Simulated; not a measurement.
Reactions of Cl$_{2}$GeH$_{5}$NSi (`Cl[SiH2][NH][GeH2][Cl]`).

Program: an electronic-structure code. Geometries: PBE0-D4/def2-TZVP. ΔE: electronic, gas phase. CBS: MP2 limit from def2 TZ/QZ plus the TZ coupled-cluster correction, frozen cores. This one scheme is used for every species, atoms too. Functionals use def2-TZVPP. No spin–orbit coupling; open shells (•) take unrestricted orbitals. Spin–orbit coupling would lower the free atoms: a little for Cl, Si; clearly for Ge. For Ge outer-core shells are correlated without core-valence functions, so the limit isn't a true one: a few kJ/mol of doubt a bond, and 10 to 20 or more in all where bonds break to atoms. Scalar relativity is left out up to krypton. One conformer a species, not always the lowest.

```tsv
reaction	CCSD(T)/CBS(def2) (eV)
`Cl[SiH2][NH][GeH2][Cl]` + `C=CN[SiH3]` → `C=CN([SiH3])[SiH2]Cl` + `[NH2][GeH2][Cl]`	?
`Cl[SiH2][NH][GeH2][Cl]` + `N[SiH2]N` → `N[SiH2]N[SiH2]Cl` + `[NH2][GeH2][Cl]`	-0.05
`Cl[SiH2][NH][GeH2][Cl]` → `[Cl][GeH2]`• + `[NH][SiH2]Cl`•	4.52
`Cl[SiH2][NH][GeH2][Cl]` + `CO[SiH](F)OC` → `CO[SiH](F)O[SiH2]Cl` + `C[NH][GeH2][Cl]`	-0.70
`Cl[SiH2][NH][GeH2][Cl]` + H₂ → `Cl[SiH2][NH][GeH3]` + HCl	0.66
`Cl[SiH2][NH][GeH2][Cl]` → 2 Cl• + Ge• + 5 H• + N• + Si•	32.07
`Cl[SiH2][NH][GeH2][Cl]` + `C[SiH2]C(N)=O` → `N[C](=O)[GeH2][Cl]` + `C[SiH2]N[SiH2]Cl`	?
`Cl[SiH2][NH][GeH2][Cl]` + `[CH3][GeH]([OH])[F]` → `[OH][GeH]([F])[SiH2]Cl` + `C[NH][GeH2][Cl]`	1.57
`Cl[SiH2][NH][GeH2][Cl]` → H• + `Cl[SiH][NH][GeH2][Cl]`•	?
`Cl[SiH2][NH][GeH2][Cl]` + `N[Si](O)(O)F` → `O[Si](O)(F)N[SiH2]Cl` + `[NH2][GeH2][Cl]`	0.00
```

(1) Fill in the missing values. (Estimate.)

Largest T1 diagnostic: 0.015, for `C[SiH2]C(N)=O`.

## Answers

(1) The calculation gave: `Cl[SiH2][NH][GeH2][Cl]` + `C=CN[SiH3]` → `C=CN([SiH3])[SiH2]Cl` + `[NH2][GeH2][Cl]`: +0.14 eV; `Cl[SiH2][NH][GeH2][Cl]` + `C[SiH2]C(N)=O` → `N[C](=O)[GeH2][Cl]` + `C[SiH2]N[SiH2]Cl`: -0.40 eV; `Cl[SiH2][NH][GeH2][Cl]` → H• + `Cl[SiH][NH][GeH2][Cl]`•: +4.28 eV.

Wall times of runs on species here (2 to 14 atoms): PBE0-D4/def2-TZVPP single point (22 runs), 0.05 to 18 s each on 2 to 4 threads, plus one NVIDIA H100 GPU for 5 of the runs; PBE0-D4/def2-TZVP vibrational analysis (13 runs), 0.15 s to 4.1 min each on 2 to 4 threads, plus one NVIDIA H100 GPU for one of the runs. They ran on various AMD EPYC, Arm Neoverse and Intel Xeon processors (where recorded). Some hosts and some GPUs were shared, and the program was a development build.
